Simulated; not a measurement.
Problem. All-electron atom: Md90+ in [Ne] 3s1. Calculated with a radial shooting solver on a logarithmic mesh with Libxc functionals: scalar-relativistic Kohn-Sham, exchange-only LDA, spin-polarised, spherical densities, point nucleus; open shells are filled with parallel spins first (spin-orbit coupling, left out, can overturn this in heavy ions). Some entries of the table are withheld. Estimate them.

| orbital | occ. | eigenvalue (hartree) | <1/r> (bohr^-1) |
|---|---|---|---|
| 1s up | 1 | -5748.696 | 148.1 |
| 1s down | 1 | -5748.356 | 148.1 |
| 2s up | 1 | -1388.551 | 35.32 |
| 2s down | 1 | -1388.244 | 35.32 |
| 2p up | 3 | -1177.943 | 27.62 |
| 2p down | 3 | -1177.646 | 27.63 |
| 3s up | 1 | (1) | 13.88 |
| 3s down | 0 | (2) | 13.90 |
| 3p up | 0 | (3) | 11.73 |
| 3p down | 0 | (4) | 11.74 |
| 4s up | 0 | (5) | 7.268 |
| 4s down | 0 | (6) | 7.243 |

Solution. 
(1) 3s up eigenvalue (hartree): -567.3219
(2) 3s down eigenvalue (hartree): -565.5038
(3) 3p up eigenvalue (hartree): -506.7783
(4) 3p down eigenvalue (hartree): -504.9745
(5) 4s up eigenvalue (hartree): -302.8279
(6) 4s down eigenvalue (hartree): -301.8674

Cost: the run behind this took 0.1 s (wall time) on one thread (processor not recorded).
